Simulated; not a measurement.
Species: Ac76+. Configuration: [Ne] 3s2 3p1.

Calculated with a radial shooting solver on a logarithmic mesh with Libxc functionals: non-relativistic Kohn-Sham, LB94 model potential, spin-polarised, spherical densities, point nucleus; open shells are filled with parallel spins first (spin-orbit coupling, left out, can overturn this in heavy ions); relativity is left out, which matters for an element this heavy.

Energy parts (hartree):
part                   energy
kinetic            16162.3681
electron-nucleus  -33299.1038
Hartree             1149.1946
(The LB94 potential has no energy functional, so no total or exchange-correlation energy is given.)

Orbitals (lengths in bohr, moments of r in powers of bohr):
| orbital | occ. | eigenvalue (hartree) | <r^2> | <r> | <1/r> |
|---|---|---|---|---|---|
| 1s down | 1 | -3712.067 | 0.0003848 | 0.01697 | 88.51 |
| 1s up | 1 | -3712.064 | 0.0003848 | 0.01697 | 88.51 |
| 2s down | 1 | -840.7330 | 0.005761 | 0.07022 | 21.23 |
| 2s up | 1 | -840.7179 | 0.005759 | 0.07021 | 21.24 |
| 2p up | 3 | -824.1901 | 0.004219 | 0.05917 | 21.24 |
| 2p down | 3 | -824.0893 | 0.004222 | 0.05919 | 21.23 |
| 3s up | 1 | -355.6706 | 0.03029 | 0.1634 | 9.082 |
| 3s down | 1 | -355.2244 | 0.03027 | 0.1633 | 9.092 |
| 3p up | 1 | -349.6149 | 0.02707 | 0.1533 | 9.058 |
| 3p down | 0 | -349.2629 | 0.02703 | 0.1532 | 9.072 |

The highest occupied level is 3p up at -9513.5 eV. The density falls to 0.001 e/bohr^3 at r = 0.47 bohr. For comparison, the ionisation energy in NIST's Atomic Spectra Database is 10660 eV (theoretical). In exact Kohn-Sham theory the highest level is minus the ionisation energy, but local and semilocal functionals leave it too shallow, through self-interaction and a potential that decays too fast; potentials with the right tail come closer. The electron density at the nucleus is 5.087e+05 e/bohr^3. Spin moment in Bohr magnetons: 1. Summed over all electrons, <r^2> = 0.1252 bohr^2, which gives a Langevin (diamagnetic) susceptibility term of -0.0992 x 10^-6 cm^3/mol.

The calculation behind this took 0.08 s (wall time) on one thread (processor not recorded).
